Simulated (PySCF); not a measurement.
Unrelated species, one level of theory. Method: TDDFT CAM-B3LYP/def2-SVPD, vertical, gas phase, core orbitals frozen in the response in PySCF. Geometries: GFN2-xTB; one conformer of each isolated species. Triplets are in the Tamm–Dancoff approximation. 'Strongest' means the level of largest summed f among the lowest 8 singlets; it needn't be the same kind of state in each.

Question: Rank by computed energy of the strongest computed level, highest first.
A. `CC[C@H]1CN[SiH2]N1`
B. `C/C=P\C(F)(F)F`
C. `C1CN(N(C1)C)[SiH3]`
D. `c1c(CN)coc1[SiH3]`
E. `CNN([SiH3])C1CC1`
F. `CC[C@H]1CN[SiH2]C1`
G. `C[SiH2]c1ccc(N)o1`
H. `N1N([SiH3])[C@@H](CC1)C`

Answer: F (7.93 eV), A (7.41 eV), E (7.25 eV), C (7.10 eV), H (6.87 eV), D (5.72 eV), B (5.48 eV), G (5.31 eV).

| SMILES | strongest (eV) | LUMO (eV) | T1 (eV) | first f ≥ 0.01 (nm) | f (strongest) | S1 mainly |
| --- | --- | --- | --- | --- | --- | --- |
| CC[C@H]1CN[SiH2]C1 | 7.93 | 1.32 | 5.61 | 163 | 0.11 | H→L (51%) |
| CC[C@H]1CN[SiH2]N1 | 7.41 | 1.25 | 5.63 | 208 | 0.02 | H-1→L+1 (38%) |
| CNN([SiH3])C1CC1 | 7.25 | 1.34 | 5.78 | 190 | 0.02 | H→L (64%) |
| CN1CCCN1[SiH3] | 7.10 | 1.17 | 5.33 | 194 | 0.02 | H→L (88%) |
| C[C@@H]1CCNN1[SiH3] | 6.87 | 1.16 | 5.23 | 228 | 0.05 | H→L (85%) |
| NCc1coc([SiH3])c1 | 5.72 | 0.72 | 3.76 | 217 | 0.24 | H→L (95%) |
| C/C=P\C(F)(F)F | 5.48 | -1.01 | 2.76 | 226 | 0.27 | H-1→L (98%) |
| C[SiH2]c1ccc(N)o1 | 5.31 | 1.13 | 3.60 | 233 | 0.37 | H→L (57%) |

H and L stand for HOMO and LUMO.

- `CC[C@H]1CN[SiH2]C1`: Löwdin shares by element: HOMO nitrogen 56%, carbon 12% or more, silicon 10%, hydrogen 6% or more (atoms not listed hold the other 17%); LUMO silicon 26%, carbon 16% or more, hydrogen 8% or more (atoms not listed hold the other 50%).
- `CC[C@H]1CN[SiH2]N1`: Löwdin shares by element: HOMO nitrogen 62%, carbon 14% or more (atoms not listed hold the other 24%); LUMO silicon 24%, hydrogen 20% or more, carbon 10% or more (atoms not listed hold the other 45%).
- `CNN([SiH3])C1CC1`: Löwdin shares by element: HOMO nitrogen 57%, carbon 19% or more (atoms not listed hold the other 25%); LUMO silicon 22%, carbon 13% or more, hydrogen 12% or more (atoms not listed hold the other 53%).
- `CN1CCCN1[SiH3]`: Löwdin shares by element: HOMO nitrogen 66%, carbon 13% or more (atoms not listed hold the other 21%); LUMO carbon 27% or more, silicon 18% (atoms not listed hold the other 54%).
- `C[C@@H]1CCNN1[SiH3]`: Löwdin shares by element: HOMO nitrogen 68%, carbon 6% or more, silicon 6% (atoms not listed hold the other 20%); LUMO silicon 20%, carbon 15% or more, hydrogen 9% or more (atoms not listed hold the other 56%).
- `NCc1coc([SiH3])c1`: Löwdin shares by element: HOMO carbon 60% or more, nitrogen 13% (atoms not listed hold the other 27%); LUMO carbon 47% or more, oxygen 16% (atoms not listed hold the other 37%).
- `C/C=P\C(F)(F)F`: Löwdin shares by element: HOMO carbon 45% or more, phosphorus 39% (atoms not listed hold the other 16%); LUMO carbon 46%, phosphorus 41%.
- `C[SiH2]c1ccc(N)o1`: Löwdin shares by element: HOMO carbon 56% or more, nitrogen 18% (atoms not listed hold the other 26%); LUMO carbon 20% or more, silicon 17%, oxygen 10% (atoms not listed hold the other 54%).

Time and hardware: 8 timed runs behind this (TDDFT CAM-B3LYP/def2-SVPD; inputs of 11 to 20 atoms) took 47 s to 1.8 min of wall time each (median 70 s), on one thread of various Arm Neoverse and Intel Xeon processors (where recorded). Some hosts were shared with other jobs, which can slow a run.
